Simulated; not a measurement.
Input (B97M-V/def2-TZVPD):

Input:
```yaml
crystal:
  periodic: [false, false, false]
  atoms:
    - {symbol: C, position_ang: [2.94221245, 0.59951486, -0.22621355]}
    - {symbol: C, position_ang: [2.25999723, -0.77323867, -0.09438751]}
    - {symbol: C, position_ang: [1.21942471, -0.82111382, 0.96964766]}
    - {symbol: C, position_ang: [-0.22832096, -0.96955145, 0.66128513]}
    - {symbol: C, position_ang: [-0.86345207, 0.30132387, 0.05724375]}
    - {symbol: C, position_ang: [-2.33495867, 0.10806597, -0.27814118]}
    - {symbol: O, position_ang: [-2.95200825, 1.28724745, -0.78409585]}
    - {symbol: H, position_ang: [2.21793219, 1.37328332, -0.48633969]}
    - {symbol: H, position_ang: [3.41268976, 0.88949472, 0.71531937]}
    - {symbol: H, position_ang: [3.71542138, 0.58051874, -0.99756031]}
    - {symbol: H, position_ang: [1.81734488, -1.05201025, -1.05579387]}
    - {symbol: H, position_ang: [3.03922199, -1.51985083, 0.10958642]}
    - {symbol: H, position_ang: [1.52033001, -0.59694683, 1.98718774]}
    - {symbol: H, position_ang: [-0.78120258, -1.23964608, 1.56525727]}
    - {symbol: H, position_ang: [-0.37222025, -1.79151662, -0.05272865]}
    - {symbol: H, position_ang: [-0.76126507, 1.13534678, 0.75552475]}
    - {symbol: H, position_ang: [-0.31902824, 0.57889712, -0.85214659]}
    - {symbol: H, position_ang: [-2.89532945, -0.14857761, 0.62282761]}
    - {symbol: H, position_ang: [-2.45205495, -0.72514251, -0.98389557]}
    - {symbol: H, position_ang: [-2.49518971, 1.54816575, -1.59107750]}
basis:
  gaussian:
    orbitals: def2-TZVPD
hamiltonian:
  xc: {name: B97M-V}
magnetization: {spin_polarized: true, initial_magnetization: 1}
output: {forces: true}
```

Output:

```
Functional definition: B97M-V
integrals: 0.48 GiB planned
1891 factors; their error is unknown
0.62 GiB of the device are held for the grids
2.70 GiB of device memory are held for the factors and their scratch space
mean field: 4.62 GiB planned
mean field evaluation 1: about -8465.3155 eV, gradient 6.0e1 eV
mean field evaluation 2: about -8439.9019 eV, gradient 9.2e1 eV
mean field evaluation 4: about -8482.3538 eV, gradient 6.2e0 eV
mean field evaluation 8: about -8482.5229 eV, gradient 3.2e-1 eV
mean field evaluation 16: about -8482.4314 eV, gradient 1.7e-3 eV
mean field -8482.43133740 eV, -311.7236020511 hartree, gradient 8.4e-5 eV, S^2 0.755201; 0 other end points of the search recorded, 0 dependent functions left out
the calculation of the forces begins
reference -8482.43143764 eV, -311.7236057346 hartree; 29, 28 occupied and 350, 351 virtual orbitals, 1891 factors
Total energy: -8482.43143764 eV, -311.7236057346 hartree
Atom 0 at     2.942212     0.599515    -0.226214 Å, force    -0.063635    -0.153037     0.020859 eV/Å
Atom 1 at     2.259997    -0.773239    -0.094388 Å, force    -0.043190     0.136845     0.101996 eV/Å
Atom 2 at     1.219425    -0.821114     0.969648 Å, force    -0.034348     0.055647    -0.133321 eV/Å
Atom 3 at    -0.228321    -0.969551     0.661285 Å, force     0.068901     0.146388    -0.021675 eV/Å
Atom 4 at    -0.863452     0.301324     0.057244 Å, force    -0.106124    -0.136511     0.036949 eV/Å
Atom 5 at    -2.334959     0.108066    -0.278141 Å, force     0.141080     0.092575    -0.043475 eV/Å
Atom 6 at    -2.952008     1.287247    -0.784096 Å, force     0.142822    -0.119124     0.005789 eV/Å
Atom 7 at     2.217932     1.373283    -0.486340 Å, force     0.081825    -0.087426     0.034252 eV/Å
Atom 8 at     3.412690     0.889495     0.715319 Å, force    -0.063420    -0.033966    -0.119204 eV/Å
Atom 9 at     3.715421     0.580519    -0.997560 Å, force    -0.095150     0.010594     0.101358 eV/Å
Atom 10 at     1.817345    -1.052010    -1.055794 Å, force     0.026543     0.017376     0.087056 eV/Å
Atom 11 at     3.039222    -1.519851     0.109586 Å, force    -0.074463     0.076291    -0.034086 eV/Å
Atom 12 at     1.520330    -0.596947     1.987188 Å, force    -0.024746    -0.026232    -0.103453 eV/Å
Atom 13 at    -0.781203    -1.239646     1.565257 Å, force     0.040162     0.025342    -0.094194 eV/Å
Atom 14 at    -0.372220    -1.791517    -0.052729 Å, force     0.000996     0.070825     0.044383 eV/Å
Atom 15 at    -0.761265     1.135347     0.755525 Å, force    -0.000405    -0.072294    -0.066741 eV/Å
Atom 16 at    -0.319028     0.578897    -0.852147 Å, force    -0.034193    -0.013224     0.065668 eV/Å
Atom 17 at    -2.895329    -0.148578     0.622828 Å, force     0.059811     0.040900    -0.113230 eV/Å
Atom 18 at    -2.452055    -0.725143    -0.983896 Å, force     0.014991     0.071584     0.081489 eV/Å
Atom 19 at    -2.495190     1.548166    -1.591077 Å, force    -0.037455    -0.102551     0.149580 eV/Å
Dipole moment:     0.278402    -0.138390    -0.139869 e Å
```
